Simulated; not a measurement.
Fm II, 99 electrons, occupied as [Rn] 5f12 7s1.

Calculated with a radial shooting solver on a logarithmic mesh with Libxc functionals: non-relativistic Kohn-Sham, LDA (Slater exchange, VWN5 correlation), spin-unpolarised, spherical densities, point nucleus; relativity is left out, which matters for an element this heavy.

Energy parts (hartree):
part                       energy
total                 -31276.4326
kinetic                31268.4494
electron-nucleus      -74222.7139
Hartree                12166.4743
exchange-correlation    -488.6424

Orbitals (lengths in bohr, moments of r in powers of bohr; r(90%) holds 90 % of the orbital's charge):
| orbital | occ. | eigenvalue (hartree) | <r^4> | r(90%) |
|---|---|---|---|---|
| 1s | 2 | -4387.531 | 2.344e-07 | 0.0269 |
| 2s | 2 | -774.0393 | 0.00003617 | 0.0965 |
| 2p | 6 | -751.2083 | 0.00002229 | 0.0856 |
| 3s | 2 | -200.3793 | 0.001133 | 0.227 |
| 3p | 6 | -188.9601 | 0.0009737 | 0.219 |
| 3d | 10 | -167.5524 | 0.0006099 | 0.196 |
| 4s | 2 | -52.66478 | 0.02063 | 0.466 |
| 4p | 6 | -47.23101 | 0.02082 | 0.468 |
| 4d | 10 | -37.03505 | 0.02065 | 0.469 |
| 4f | 14 | -22.76560 | 0.01867 | 0.459 |
| 5s | 2 | -11.55507 | 0.3344 | 0.932 |
| 5p | 6 | -9.33574 | 0.3942 | 0.972 |
| 5d | 10 | -5.38891 | 0.6027 | 1.08 |
| 6s | 2 | -1.66827 | 9.795 | 2.17 |
| 6p | 6 | -1.07204 | 17.32 | 2.51 |
| 5f | 12 | -0.73995 | 3.385 | 1.62 |
| 7s | 1 | -0.29786 | 527.6 | 5.93 |

The highest occupied level is 7s at -8.105 eV. Virial ratio -V/T = 2.00026. The electron density at the nucleus is 7.229e+05 e/bohr^3. Summed over all electrons, <r^2> = 74.06 bohr^2, which gives a Langevin (diamagnetic) susceptibility term of -58.7 x 10^-6 cm^3/mol.

Cost: the run behind this took 0.14 s (wall time) on one thread (processor not recorded).
